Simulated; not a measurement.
Consider the ligand exchange at the In–O bond: `C[O][In]([SH])[O][SiH3]` + NH₃ → `C[O][In]([NH2])[SH]` + `O[SiH3]`.

Program: an electronic-structure code. Geometries: PBE0-D4/def2-TZVP. ΔE: electronic, gas phase. CCSD(T)/CBS adds triple-zeta CCSD(T) − MP2 to the extrapolated MP2 energy (def2 sets, frozen cores). This one scheme is used for every species. Functionals use def2-TZVPP. def2 core potentials past Kr. For In outer-core shells are correlated without core-valence functions, which leaves a few kJ/mol of doubt a bond. Each species was taken in one conformer, which may not be the lowest.

```json
{"level": "LDA (SPW92)", "ΔE (kcal/mol)": "5.7", "difference from CCSD(T)/CBS": "-3.4"}
{"level": "BLYP-D4", "ΔE (kcal/mol)": "9.1", "difference from CCSD(T)/CBS": "0.0"}
{"level": "r2SCAN-D4", "ΔE (kcal/mol)": "8.7", "difference from CCSD(T)/CBS": "-0.4"}
{"level": "r2SCANh-D4", "ΔE (kcal/mol)": "8.7", "difference from CCSD(T)/CBS": "-0.4"}
{"level": "BHLYP-D4", "ΔE (kcal/mol)": "10.1", "difference from CCSD(T)/CBS": "1.0"}
{"level": "ωB97M-V", "ΔE (kcal/mol)": "8.5", "difference from CCSD(T)/CBS": "-0.6"}
{"level": "PBE", "ΔE (kcal/mol)": "6.9", "difference from CCSD(T)/CBS": "-2.2"}
{"level": "revPBE", "ΔE (kcal/mol)": "7.0", "difference from CCSD(T)/CBS": "-2.1"}
{"level": "r2SCAN0", "ΔE (kcal/mol)": "8.2", "difference from CCSD(T)/CBS": "-0.9"}
{"level": "CAM-B3LYP", "ΔE (kcal/mol)": "8.1", "difference from CCSD(T)/CBS": "-1.0"}
{"level": "MP2/def2-SVP", "ΔE (kcal/mol)": "11.7", "difference from CCSD(T)/CBS": "2.6"}
{"level": "CCSD/def2-SVP", "ΔE (kcal/mol)": "11.6", "difference from CCSD(T)/CBS": "2.5"}
{"level": "SCS-MP2/def2-TZVPP", "ΔE (kcal/mol)": "9.1", "difference from CCSD(T)/CBS": "0.0"}
{"level": "CCSD(T)/def2-TZVPP", "ΔE (kcal/mol)": "9.1", "difference from CCSD(T)/CBS": "0.0"}
{"level": "HF/def2-QZVPP", "ΔE (kcal/mol)": "10.5", "difference from CCSD(T)/CBS": "1.4"}
{"level": "MP2/def2-QZVPP", "ΔE (kcal/mol)": "8.7", "difference from CCSD(T)/CBS": "-0.4"}
{"level": "CCSD(T)/CBS", "ΔE (kcal/mol)": "9.1", "difference from CCSD(T)/CBS": "0"}
```

Largest T1 diagnostic among the species: 0.016.

The D4 term adds +1.3 kcal/mol with B3LYP and +0.8 kcal/mol with PBE0; it sums over pairs of atoms, weighted by their polarisabilities, and B3LYP, whose exchange is more repulsive, gets the larger term. From BLYP to BHLYP (50 % exact exchange), in def2-TZVPP and without D4, ΔE moves by +1.0 kcal/mol. At CCSD(T), def2-SVP lies +2.5 kcal/mol from the extrapolated value and def2-TZVPP +0.0 kcal/mol.

CCSD(T)/CBS has its own doubt, a few kJ/mol and more with outer-core shells, so smaller differences from it don't rank the levels.

B3LYP here is the variant with VWN-RPA as its local correlation; programs differ in this.

Wall times of runs on species here (4 to 13 atoms): BLYP-D4/def2-TZVPP single point (4 runs), 0.46 to 13 s each on 2 to 4 threads, plus one NVIDIA H100 GPU for one of the runs; r2SCANh-D4/def2-TZVPP single point (4 runs), 1.2 to 13 s each on 2 to 4 threads, plus one NVIDIA H100 GPU for one of the runs; CCSD(T)/def2-QZVPP single point, 10 s on 2 threads; PBE0-D4/def2-TZVP vibrational analysis (4 runs), 7.5 s to 6.7 min each on 2 to 4 threads, plus one NVIDIA H100 GPU for one of the runs. The processor was AMD EPYC 7R13 (where recorded). Some hosts and some GPUs were shared, so the times are rough. The program was a development build.
